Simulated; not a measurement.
The same path of BCl2HO + H2 (7 atoms, charge 0, multiplicity 1) was run 3 times with different band settings. Lost on the way: H6–H7. Made: B1–H6, O2–H7.

Computed with RKS B3LYP-D4/def2-SVP.

Relaxed end points:

```xyz
7
Properties=species:S:1:pos:R:3
B 0.124 -0.706 -0.143
O 0.491 -0.414 1.110
H 0.223 0.470 1.403
Cl 0.542 -2.278 -0.813
Cl -0.775 0.463 -1.139
H -0.594 2.300 1.326
H -0.344 2.383 2.041
```

```xyz
7
Properties=species:S:1:pos:R:3
B 0.154 0.420 -0.100
O 0.070 0.612 1.557
H 0.261 -0.273 1.926
Cl 0.646 -1.344 -0.250
Cl -1.571 0.793 -0.610
H 0.975 1.206 -0.480
H -0.869 0.805 1.743
```

Common settings: movable images 5; climbing image yes; optimiser quadratic models (default); force threshold 0.05 eV/Å; iteration limit 60; end points relaxed.

| run | spring | start path |
| --- | --- | --- |
| 1 | 5.0 eV/Å² | through a guess of the saddle point |
| 2 | 0.5 eV/Å² | through a guess of the saddle point |
| 3 | 5.0 eV/Å² | straight line |

Q: What does each run give, and how far can it be trusted?

A: Run 1: converged after 24 iterations, highest image 2.025 eV above the first end. Neighbouring images differ by up to 2.0 eV, so the band resolves the path poorly. A vibrational analysis at the climbing image gives one clearly imaginary mode, 1443i cm⁻¹: a first-order saddle point.
Run 2: converged after 25 iterations, highest image 2.025 eV above the first end. Neighbouring images differ by up to 2.0 eV, so the band resolves the path poorly. Another band between the same ends (5 images) ends at a top of the same energy, where a vibrational analysis finds 1 clearly imaginary mode.
Run 3: converged after 31 iterations, highest image 2.025 eV above the first end. Neighbouring images differ by up to 2.0 eV, so the band resolves the path poorly. Another band between the same ends (5 images) ends at a top of the same energy, where a vibrational analysis finds 1 clearly imaginary mode.
The orbitals stay closed-shell, which can raise the energy where a bond breaks towards radicals; this wasn't checked here.

Wall-clock times: B3LYP-D4/def2-SVP vibrational analysis, 76 s; B3LYP-D4/def2-SVP relaxation (2 runs, 7 atoms), 79 s to 2.3 min each; B3LYP-D4/def2-SVP path search (3 runs, 7 atoms), 5.7 to 7.3 min each. They ran on one thread of Arm Neoverse V1. Launch command: `dft run input.yaml --threads 1 --pin off --max-ram 2048MiB --backend cpu --events-out ev --progress --plain --runs-dir out`. The times give a sense of scale, and aren't a controlled comparison. The hosts were shared, and the program was a development build.
